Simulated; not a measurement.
This singlet lies 1.23 eV below the relaxed triplet at the level frozen-core CCSD(T)/aug-cc-pVDZ // PBE0-D3(BJ)/def2-TZVPD.

A geometry relaxed with PBE0-D3(BJ)/def2-TZVPD, charge -1, multiplicity 1:

```xyz
7

H     -2.0267     0.0274    -0.4732
C      2.7480    -0.0260     0.9525
H     -1.1280    -0.1050     1.0550
C     -1.0419     0.1567    -0.0100
N      1.8189    -0.3219     0.3071
Al     0.4123    -0.9561    -0.8941
H     -0.7826     1.2249    -0.0504
```

**Question.** Write the SMILES of this molecule.

**Answer.** `[C-]#[N+][Al-][CH3]`
